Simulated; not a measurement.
## Ligand exchange: CF4 + Y(CH3)2(OH) → CHF3O + Y(CH3)2F

Species: CF4 (tetrafluoromethane) `FC(F)(F)F`, singlet; Y(CH3)2(OH), singlet; CHF3O `OC(F)(F)F`, singlet; Y(CH3)2F, singlet. The partners trade F for OH: C–F and Y–OH bonds give way to C–OH and Y–F.

Shapes, held fixed at every level: PBE0-D4/def2-TZVP. Flexible molecules stand in one conformer, not always the lowest. Programs: an electronic-structure code. Electronic energies: no zero-point or thermal term.

Q: Estimate ΔE of this reaction.

A: The highest level, CCSD(T)/def2-TZVPP, gives ΔE = -57.4 kJ/mol; the levels span -67.2 to -56.5. The column of differences is taken from that level and isn't an error. No measured value is set beside it here. For atoms past krypton def2 sets carry core potentials with scalar relativity. Correlated rows may include outer-core shells of Y, which these sets cover unevenly. Core time is wall time times threads, on shared x86 and Arm servers, and rough.

| level | kind | ΔE (kJ/mol) | less CCSD(T)/def2-TZVPP | core time (sum over the molecules) |
| --- | --- | --- | --- | --- |
| HF/def2-SVP | Hartree–Fock | -67.2 | -9.8 | – |
| SPW92/def2-TZVPP | LDA | -65.8 | -8.4 | 14 s |
| B3LYP-D4/def2-TZVPP | global hybrid | -66.9 | -9.5 | 45 s |
| wB97M-V/def2-TZVPP | range-separated hybrid | -63.8 | -6.4 | 1.9 min |
| wB97X-V/def2-TZVPP | range-separated hybrid | -66.1 | -8.7 | 84 s |
| B2PLYP/def2-TZVPP | double hybrid | -63.3 | -5.9 | 56 s |
| MP2/def2-TZVPP | perturbation theory | -56.5 | +0.9 | – |
| CCSD(T)/def2-TZVPP | coupled cluster or CI | -57.4 | 0.0 | 19 min |

Cost: 30 timed runs behind this (inputs of 5 to 11 atoms) took 0.75 s to 2.8 min of wall time each (median 5 s), on 2 to 4 threads of Arm Neoverse V1 or Intel Xeon Platinum 8259CL (where recorded). For example: B3LYP-D4/def2-TZVPP single point (4 runs), 2.4 to 4.4 s each; CCSD(T)/def2-TZVPP single point (4 runs), 16 s to 2.8 min each. The times give a sense of scale, and aren't a controlled comparison. Some hosts were shared, so the times are rough. The program was a development build.
